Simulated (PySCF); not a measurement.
PySCF input (MN15/def2-TZVPD):

```python
from pyscf import gto, scf, dft

mol = gto.M(
    atom='''
    Si    0.80197483   -0.19760247    0.60595417
    H     2.06331240   -0.51011346   -0.15628702
    Cl   -0.78182117    0.19273812   -0.48982772
    ''',
    basis='def2-tzvpd',
    charge=1,
    spin=1,
    verbose=4,
)

mf = dft.UKS(mol, xc='mn15').density_fit(auxbasis='def2-universal-jkfit')
mf.grids.level = 4
mf.conv_tol = 1e-9
mf.max_cycle = 100
mf.max_memory = 1500
mf.kernel()
if not mf.converged:
    mf = mf.newton()
    mf.kernel(mf.make_rdm1())
for _ in range(2):
    mo, _, stable, _ = mf.stability(return_status=True)
    if stable:
        break
    mf.kernel(mf.make_rdm1(mo, mf.mo_occ))
mf.analyze()
```

Output:

```
PySCF version 2.14.0

[INPUT] verbose = 4
[INPUT] num. atoms = 3
[INPUT] num. electrons = 31
[INPUT] charge = 1
[INPUT] spin (= nelec alpha-beta = 2S) = 1
[INPUT] symmetry False subgroup None
[INPUT] Mole.unit = angstrom
[INPUT] Symbol           X                Y                Z      unit          X                Y                Z       unit  Magmom
[INPUT]  1 Si     0.801974830000  -0.197602470000   0.605954170000 AA    1.515512787495  -0.373414549838   1.145087425338 Bohr   0.0
[INPUT]  2 H      2.063312400000  -0.510113460000  -0.156287020000 AA    3.899095345419  -0.963974731854  -0.295339664624 Bohr   0.0
[INPUT]  3 Cl    -0.781821170000   0.192738120000  -0.489827720000 AA   -1.477427889687   0.364222260564  -0.925640239020 Bohr   0.0

nuclear repulsion = 72.0588255186742
number of shells = 36
number of NR pGTOs = 152
number of NR cGTOs = 98
basis = def2-tzvpd
ecp = {}

******** <class 'pyscf.df.df_jk.DFUKS'> ********
method = DFUKS
initial guess = minao
damping factor = 0
level_shift factor = 0
DIIS = <class 'pyscf.scf.diis.CDIIS'>
diis_start_cycle = 1
diis_space = 8
diis_damp = 0
SCF conv_tol = 1e-09
SCF conv_tol_grad = None
SCF max_cycles = 100
direct_scf = False
number electrons alpha = 16  beta = 15
XC library pyscf.dft.libxc version 7.1.2
    S. Lehtola, C. Steigemann, M. J. T. Oliveira, and M. A. L. Marques,  SoftwareX 7, 1–5 (2018)
XC functionals = mn15
    H. S. Yu, X. He, S. L. Li, and D. G. Truhlar,  Chem. Sci. 7, 5032–5051 (2016)
    H. S. Yu, X. He, S. L. Li, and D. G. Truhlar,  Chem. Sci. 7, 5032–5051 (2016)
radial grids:
    Treutler-Ahlrichs [JCP 102, 346 (1995); DOI:10.1063/1.469408] (M4) radial grids

becke partition: Becke, JCP 88, 2547 (1988); DOI:10.1063/1.454033
pruning grids: <function nwchem_prune>
grids dens level: 4
symmetrized grids: False
atomic radii adjust function: <function treutler_atomic_radii_adjust>
small_rho_cutoff = 0
Set gradient conv threshold to 3.16228e-05
tot grids = 73320
******** <class 'pyscf.df.df.DF'> ********
auxbasis = def2-universal-jkfit
init E= -750.087911530154
  alpha nocc = 16  HOMO = -0.206866547679791  LUMO = -0.108155579745159
  beta  nocc = 15  HOMO = -0.418220386376487  LUMO = -0.206866547679784

WARN: HOMO -0.206866547679791 >= LUMO -0.206866547679784

cycle= 1 E= -749.698356788189  delta_E= 0.39  |g|= 0.28  |ddm|= 1.03
[...]
  beta  nocc = 15  HOMO = -0.63837535744774  LUMO = -0.381579089885498
  HOMO = -0.548188478953  LUMO = -0.381579089885  gap/eV = 4.53367
Extra cycle  E= -749.760259459957  delta_E= -4.35e-11  |g|= 4.13e-06  |ddm|= 1.04e-05
converged SCF energy = -749.760259459957  <S^2> = 0.75295945  2S+1 = 2.0029573
uhf_internal: lowest eigs of H = [0.18380197 0.28359052 0.31280239]
<class 'pyscf.df.df_jk.DFUKS'> wavefunction is stable in the internal stability analysis
**** SCF Summaries ****
Total Energy =                        -749.760259459957297
Nuclear Repulsion Energy =              72.058825518674169
One-electron Energy =                -1171.919860010510547
Two-electron Energy =                  350.100775031879095
Two-electron Coulomb Energy =          399.164786535243024
DFT Exchange-Correlation Energy =      -49.064011503363950
HOMO-LUMO gap [eV] =                     4.533672400472189
**** MO energy ****
                             alpha | beta                alpha | beta
MO #1   energy= -100.619275820761  | -100.618530856052  occ= 1 | 1
MO #2   energy= -65.6230939700079  | -65.6205405216613  occ= 1 | 1
MO #3   energy= -9.44144220226184  | -9.44046184759317  occ= 1 | 1
MO #4   energy= -7.45833981917827  | -7.45726743617359  occ= 1 | 1
MO #5   energy= -7.45296678753591  | -7.45258963837289  occ= 1 | 1
MO #6   energy= -7.45037328415335  | -7.44930857899004  occ= 1 | 1
MO #7   energy= -5.51064801562248  | -5.50777397475027  occ= 1 | 1
MO #8   energy= -4.0380761430057   | -4.03602412554889  occ= 1 | 1
MO #9   energy= -4.03219346756767  | -4.02761952938721  occ= 1 | 1
MO #10  energy= -4.02675481120112  | -4.02537990607014  occ= 1 | 1
MO #11  energy= -1.13755199681948  | -1.13266504658556  occ= 1 | 1
MO #12  energy= -0.82125836665233  | -0.797649732607848 occ= 1 | 1
MO #13  energy= -0.705419282310721 | -0.684756890215979 occ= 1 | 1
MO #14  energy= -0.651630922033012 | -0.648243784354813 occ= 1 | 1
MO #15  energy= -0.65003381899078  | -0.63837535744774  occ= 1 | 1
MO #16  energy= -0.548188478953001 | -0.381579089885498 occ= 1 | 0
MO #17  energy= -0.348457122240916 | -0.324677340507691 occ= 0 | 0
MO #18  energy= -0.211949390857914 | -0.198465299660498 occ= 0 | 0
MO #19  energy= -0.176721472601272 | -0.144820059170147 occ= 0 | 0
MO #20  energy= -0.114299048555075 | -0.102991822818428 occ= 0 | 0
MO #21  energy= -0.0962602760273557 | -0.0769078920929801 occ= 0 | 0
MO #22  energy= -0.0820612090732995 | -0.0557313782714255 occ= 0 | 0
MO #23  energy= -0.0652141449130068 | -0.0550684561680806 occ= 0 | 0
MO #24  energy= -0.053914821098407 | -0.0479506539327584 occ= 0 | 0
MO #25  energy= -0.0509560239701884 | -0.0439187406513082 occ= 0 | 0
MO #26  energy= -0.0386482605962401 | -0.0301396008286635 occ= 0 | 0
MO #27  energy= -0.0360317902723651 | -0.0294980915802576 occ= 0 | 0
MO #28  energy= 0.00481343788851282 | 0.0193243833842631 occ= 0 | 0
MO #29  energy= 0.0229609797797548 | 0.037708234343812  occ= 0 | 0
MO #30  energy= 0.0471413700011011 | 0.0525340770737529 occ= 0 | 0
MO #31  energy= 0.049999820371855  | 0.0574889331552362 occ= 0 | 0
MO #32  energy= 0.0527367303785033 | 0.063902345220204  occ= 0 | 0
MO #33  energy= 0.0723647759870653 | 0.0815704682249217 occ= 0 | 0
MO #34  energy= 0.08380938765404   | 0.0886921851120293 occ= 0 | 0
MO #35  energy= 0.0876412045022844 | 0.0980101073980777 occ= 0 | 0
MO #36  energy= 0.0969524319156249 | 0.112388859779175  occ= 0 | 0
MO #37  energy= 0.108714995745491  | 0.117355704254707  occ= 0 | 0
MO #38  energy= 0.12246798033215   | 0.15275723017772   occ= 0 | 0
MO #39  energy= 0.17207347530058   | 0.186547441099748  occ= 0 | 0
MO #40  energy= 0.177228334072579  | 0.202277589815174  occ= 0 | 0
MO #41  energy= 0.19943098466541   | 0.216558001430741  occ= 0 | 0
MO #42  energy= 0.216854070507776  | 0.228236413763986  occ= 0 | 0
MO #43  energy= 0.221016090623379  | 0.231912453302086  occ= 0 | 0
MO #44  energy= 0.253314272960326  | 0.26888347509069   occ= 0 | 0
MO #45  energy= 0.271612515850374  | 0.288768560390573  occ= 0 | 0
MO #46  energy= 0.293029149102006  | 0.309527992449186  occ= 0 | 0
MO #47  energy= 0.377608382284628  | 0.383417660743208  occ= 0 | 0
MO #48  energy= 0.389915590047373  | 0.399559398253167  occ= 0 | 0
MO #49  energy= 0.425510596074881  | 0.427994788662632  occ= 0 | 0
MO #50  energy= 0.43509413944734   | 0.439664551652794  occ= 0 | 0
MO #51  energy= 0.436370025930334  | 0.44567609313145   occ= 0 | 0
MO #52  energy= 0.441445198000133  | 0.447577808370868  occ= 0 | 0
MO #53  energy= 0.455885999752487  | 0.471952366999872  occ= 0 | 0
MO #54  energy= 0.488552829484153  | 0.500991936722524  occ= 0 | 0
MO #55  energy= 0.582158438703111  | 0.585403718648251  occ= 0 | 0
MO #56  energy= 0.719898136532513  | 0.761215444734958  occ= 0 | 0
MO #57  energy= 0.728545262232198  | 0.803074034281681  occ= 0 | 0
MO #58  energy= 0.74341777064248   | 0.806555675015245  occ= 0 | 0
MO #59  energy= 0.772928182920779  | 0.819478729105414  occ= 0 | 0
MO #60  energy= 0.782601442246538  | 0.820304667333496  occ= 0 | 0
MO #61  energy= 0.796266150342671  | 0.835338567175412  occ= 0 | 0
MO #62  energy= 0.802451931529641  | 0.860515384672837  occ= 0 | 0
MO #63  energy= 0.815646871706105  | 0.879704028127078  occ= 0 | 0
MO #64  energy= 0.891695021358238  | 0.921227339681078  occ= 0 | 0
MO #65  energy= 0.931050007856975  | 0.981915113473705  occ= 0 | 0
MO #66  energy= 0.955120857782255  | 0.988545451853821  occ= 0 | 0
MO #67  energy= 0.987175552082064  | 1.04704447325933   occ= 0 | 0
MO #68  energy= 1.06628969187989   | 1.1005738308383    occ= 0 | 0
MO #69  energy= 1.06864869357732   | 1.13694203728615   occ= 0 | 0
MO #70  energy= 1.1383758115014    | 1.21235652319287   occ= 0 | 0
MO #71  energy= 1.40744017195246   | 1.45426446471253   occ= 0 | 0
MO #72  energy= 1.59911493534665   | 1.59692577889811   occ= 0 | 0
MO #73  energy= 1.61395711871082   | 1.62253863801424   occ= 0 | 0
MO #74  energy= 1.67648292668488   | 1.68038059095511   occ= 0 | 0
MO #75  energy= 1.68644751225664   | 1.69299790195267   occ= 0 | 0
MO #76  energy= 1.70597890153459   | 1.70584050440266   occ= 0 | 0
MO #77  energy= 1.71614202526424   | 1.72263687531087   occ= 0 | 0
MO #78  energy= 1.75193375898929   | 1.75562336253765   occ= 0 | 0
MO #79  energy= 1.81992339712872   | 1.82184424232416   occ= 0 | 0
MO #80  energy= 1.82282713899001   | 1.82503699231123   occ= 0 | 0
MO #81  energy= 1.8940192825225    | 1.90018990571472   occ= 0 | 0
MO #82  energy= 1.90057314368926   | 1.90093244162218   occ= 0 | 0
MO #83  energy= 2.05973725282325   | 2.05199313745607   occ= 0 | 0
MO #84  energy= 2.08267801848384   | 2.05685519345081   occ= 0 | 0
MO #85  energy= 2.10130287416701   | 2.10185682843421   occ= 0 | 0
MO #86  energy= 2.16994851384186   | 2.1719332481978    occ= 0 | 0
MO #87  energy= 2.21222248132989   | 2.21625549671072   occ= 0 | 0
MO #88  energy= 2.27294868903776   | 2.29052022995507   occ= 0 | 0
MO #89  energy= 2.39941323999264   | 2.36867076908814   occ= 0 | 0
MO #90  energy= 2.64675514728255   | 2.64327141057217   occ= 0 | 0
MO #91  energy= 5.49901582463849   | 5.53446048660872   occ= 0 | 0
MO #92  energy= 5.60977730394655   | 5.67782461306041   occ= 0 | 0
MO #93  energy= 5.83143393100939   | 5.84233787456624   occ= 0 | 0
MO #94  energy= 9.74554578000659   | 9.75577550793811   occ= 0 | 0
MO #95  energy= 10.1173955756981   | 10.1157113233529   occ= 0 | 0
MO #96  energy= 10.142546591644    | 10.1480379808543   occ= 0 | 0
MO #97  energy= 10.6041273166023   | 10.6084087889005   occ= 0 | 0
MO #98  energy= 24.4223475404683   | 24.4229960409238   occ= 0 | 0

To work with the spin densities directly, `use mulliken_meta_spin()` only printing them here.

 ** Mulliken spin pop alpha/beta on meta-lowdin orthogonal AOs **
 ** Mulliken Spin Density (per AO)  **
spin_pop of  0 Si 1s        0.00000
[...]
```
